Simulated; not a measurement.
Question: Ionisation of the francium ion Fr3+, [Hg] 6p4, to [Hg] 6p3 as the strength of local exchange is varied. Calculated with a radial shooting solver on a logarithmic mesh with Libxc functionals: Dirac Kohn-Sham, Slater X-alpha exchange (alpha = 2/3 is LDA exchange), no correlation, spin-unpolarised, spherical densities, finite nucleus; open shells are shared between the two j in proportion to 2j + 1; Fermi nuclear charge, rms radius 5.6951 fm.

| alpha | E(Fr3+) (hartree) | exchange (hartree) | IE (eV) | -e of the level emptied (eV) | <r> of it (bohr) |
|---|---|---|---|---|---|
| 0.584 | -24243.8055 | -358.5512 | 39.993 | 32.998 (6p3/2) | 2.175 |
| 0.667 | -24294.8171 | -410.3628 | 41.283 | 34.192 (6p3/2) | 2.147 |
| 0.669 | -24296.0476 | -411.6139 | 41.314 | 34.221 (6p3/2) | 2.146 |
| 0.775 | -24361.3525 | -478.0980 | 42.992 | 35.777 (6p3/2) | 2.112 |
| 0.832 | -24396.5409 | -513.9919 | 43.907 | 36.628 (6p3/2) | 2.094 |
| 0.978 | -24486.9007 | -606.3868 | 46.296 | 38.852 (6p3/2) | 2.050 |
| 0.984 | -24490.6212 | -610.1979 | 46.396 | 38.945 (6p3/2) | 2.048 |
| ? | -24437.9666 | -556.3109 | 44.996 | 37.641 (6p3/2) | 2.074 |

Which alpha was used in the last row?

Answer: alpha = 0.899. NIST Atomic Spectra Database: 39 +/- 1.7 eV (theoretical). The central value is not met in this range of alpha. Spin polarisation and multiplet splitting are left out, so open shells lie too high by an amount that depends on their filling. Sharing an open shell by 2j + 1 raises it above the true ground level by a part of the spin-orbit splitting, which enters the differences from NIST.

Beside tabulated values, note that spin-unpolarised runs miss the spin-polarisation part of the exchange energy of open shells.

Time and hardware: 16 timed runs behind this took 0.12 to 0.13 s of wall time each (median 0.12 s), on one thread (processor not recorded).
